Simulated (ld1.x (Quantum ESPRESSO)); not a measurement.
# Th (Z = 90), TM: configuration errors across variants

- Element: Th (Z = 90)
- Generator: ld1.x (Quantum ESPRESSO) 7.5
- Type: norm-conserving Troullier–Martins (Kleinman–Bylander form)
- Functional: PBE
- Relativity: scalar-relativistic
- Frozen core: [Xe] 4f14 5d10
- Valence charge: 12
- Reference configuration: 5f0 6s2 6p6 6d2 7s1 7p1
- Partial waves: 6s (bound): rc 2.40 bohr; 6p (bound): rc 2.45 bohr; 6d (bound): rc 3.00 bohr; 5f (bound, empty): rc 1.75 bohr
- Local potential: all-electron potential smoothed inside 2.55 bohr (lloc = -1)
- Core correction: none

Occupied shells without a wave of their own: 7p, 7s. They enter only through the test configuration that unscreens the potential.

All-electron excitation energies from the reference (eV): (1) 5f0 6s2 6p6 6d2 7s2 7p0 -3.258; (2) 5f0 6s2 6p6 6d2 7s1 7p0 3.629; (3) 5f0 6s2 6p6 6d2 7s0 7p0 15.811; (4) 5f0 6s2 6p6 6d1 7s2 7p0 2.943; (5) 5f0 6s2 6p6 6d1 7s0 7p0 34.630; (6) 5f0 6s2 6p5 6d2 7s2 7p0 24.363; (7) 5f0 6s2 6p6 6d2 7s0 7p2 3.428.

Errors AE − PS in meV (a dash: test not solved or not reliable):

| change | (1) | (2) | (3) | (4) | (5) | (6) | (7) | bound ghosts |
| --- | --- | --- | --- | --- | --- | --- | --- | --- |
| base | -24 | -25 | -38 | -40 | -56 | -43 | +27 | none |
| wave 6p (bound): rc 2.45 bohr becomes 6p (bound): rc 1.62 bohr | -12 | -1.0 | +0.5 | -12 | +1.5 | -1.4 | +8.8 | none |
| wave 6p (bound): rc 2.45 bohr becomes 6p (bound): rc 1.76 bohr | -9.4 | +3.1 | +7.6 | -5.9 | +12 | +8.4 | +6.4 | none |
| wave 6p (bound): rc 2.45 bohr becomes 6p (bound): rc 2.10 bohr | -12 | -2.0 | -0.6 | -12 | -0.4 | -1.5 | +10.0 | none |
| wave 6p (bound): rc 2.45 bohr becomes 6p (bound): rc 2.30 bohr | -17 | -11 | -14 | -23 | -21 | -17 | +16 | none |
| wave 6p (bound): rc 2.45 bohr becomes 6p (bound): rc 2.50 bohr | -28 | -32 | -48 | -48 | -72 | -55 | +32 | none |
| wave 6p (bound): rc 2.45 bohr becomes 6p (bound): rc 2.70 bohr | -40 | -55 | -85 | -76 | -128 | -96 | +50 | none |
| wave 6p (bound): rc 2.45 bohr becomes 6p (bound): rc 3.16 bohr | -73 | -118 | -182 | -147 | -273 | -203 | +97 | none |
| wave 6p (bound): rc 2.45 bohr becomes 6p (bound): rc 3.42 bohr | -88 | -146 | -225 | -180 | -338 | -250 | +118 | none |
| wave 6p (bound): rc 2.45 bohr becomes 6p (bound): rc 3.72 bohr | -97 | -162 | -250 | -199 | -375 | -277 | +130 | none |

Problem. Give the same row for: wave 6p (bound): rc 2.45 bohr becomes 6p (bound): rc 2.92 bohr.

Solution. -56, -85, -132, -110, -198, -147, +73; bound ghosts: none.

Timing: 11 timed runs behind this took 1.9 to 2 s of wall time each (median 2 s), on one thread (processor not recorded).
